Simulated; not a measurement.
Reactions of CH₅FN₂SSi, SMILES `N=C(S)N[SiH2]F`.

Gas-phase electronic energies from the program, PBE0-D4/def2-TZVP geometries. CCSD(T)/CBS is the MP2 limit (def2-TZVPP, def2-QZVPP) plus CCSD(T) − MP2 in def2-TZVPP, frozen cores. This one scheme is used for every species. Each species was taken in one conformer, which may not be the lowest.

Order these by ΔE at CCSD(T)/CBS, lowest first. (Best estimate.)
A. `N=C(S)N[SiH2]F` → `N=C(N)S` + `F[SiH]`
B. `N=C(S)N[SiH2]F` + `O[SiH2][SiH3]` → `F[SiH2]O[SiH2][SiH3]` + `N=C(N)S`
C. `N=C(S)N[SiH2]F` + `O[SiH2]O[SiH2][SiH3]` → `F[SiH2]O[SiH2][SiH3]` + `N=C(S)N[SiH2]O`
D. `N=C(S)N[SiH2]F` + `NC[SiH3]` → `F[SiH2]NC[SiH3]` + `N=C(N)S`

B (-14.6 kcal/mol), D (+0.4 kcal/mol), C (+2.6 kcal/mol), A (+65.6 kcal/mol).

Largest T1 diagnostic: 0.015, for `F[SiH]`.

Wall times of runs on species here: PBE0-D4/def2-TZVP vibrational analysis (4 runs), 3.7 to 81 s each. They ran on 2 to 4 threads of various AMD EPYC, Arm Neoverse and Intel Xeon processors (where recorded). Some shared hosts; development build.
